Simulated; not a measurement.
All-electron atom: C3+ in 1s1.75 2s1 2p0.25 (fractional occupations, a model configuration). Calculated with a radial shooting solver on a logarithmic mesh with Libxc functionals: non-relativistic Kohn-Sham, BLYP, spin-unpolarised, spherical densities, point nucleus; without spin polarisation the odd electron is poorly described.

Radial electron density D(r) = 4 pi r^2 rho(r):

r (bohr),D(r) (e/bohr)
0.01239,0.1916
0.01513,0.2765
0.01848,0.3961
0.02257,0.5625
0.02735,0.7797
0.0334,1.081
0.0408,1.476
0.04983,1.975
0.06038,2.556
0.07375,3.249
0.09007,3.988
0.1091,4.667
0.1333,5.229
0.1628,5.509
0.1989,5.385
0.241,4.844
0.2943,3.911
0.3595,2.809
0.4391,1.820
0.532,1.198
0.6498,0.9583
0.7936,1.007
0.9694,1.099
1.175,1.038
1.435,0.7824
1.752,0.4499
2.123,0.1975
2.593,0.05860
3.167,0.01111
3.869,0.001222

D(r) has 2 maxima, at r = 0.171, 1.01 bohr, and minima at 0.682 bohr, inside which lie 1.86 electrons.

Run time: the run behind this took 0.04 s of wall time on one thread (processor not recorded).
